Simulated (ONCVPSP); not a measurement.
**Plane-wave convergence, ONCV potential for H**

- Element: H (Z = 1)
- Generator: ONCVPSP 4.0.1
- Type: optimised norm-conserving Vanderbilt (ONCV)
- Functional: PBE
- Relativity: scalar-relativistic
- Frozen core: none
- Valence charge: 1
- Reference configuration: 1s1
- Partial waves: 1s: rc 0.90 bohr, ncon 3, nbas 6, qcut 9.1 1/bohr, 3 projectors, debl 1.2 Ha; p scattering state at 0.27 Ha: rc 0.80 bohr, ncon 3, nbas 7, qcut 10.3 1/bohr, 2 projectors, debl 1.8 Ha
- Local potential: polynomial inside 0.80 bohr (lpopt 2, dvloc0 0 Ha)
- Core correction: none

Q: For each optimised wave give the share of its norm inside rc, the residual kinetic energy above qcut (Ha) and the cutoffs (Ha) for errors of 10, 1, 0.1 and 0.01 mHa per electron.

A:

| wave | norm inside rc | residual KE | 10 mHa | 1 mHa | 0.1 mHa | 0.01 mHa |
| --- | --- | --- | --- | --- | --- | --- |
| 1s | 0.245 | 7.5e-06 | 9.7 | 20.9 | 31.2 | 40.1 |
| s projector 2 | 0.158 | 1.1e-05 | 10.9 | 22.3 | 33.1 | 42.3 |
| s projector 3 | 0.090 | 1.7e-05 | 11.4 | 23.1 | 34.4 | 43.7 |
| p projector 1 | 0.006 | 4.5e-08 | 1.4 | 3.8 | 9.7 | 21.2 |
| p projector 2 | 0.042 | 5.7e-07 | 5.5 | 10.8 | 22.9 | 37.3 |

The occupied waves need 21 Ha and 31 Ha for 1 and 0.1 mHa. Rows with under 1 % of the norm inside rc give no meaningful cutoff.

The ONCVPSP run behind this needed 1.6 s on one thread (processor not recorded).
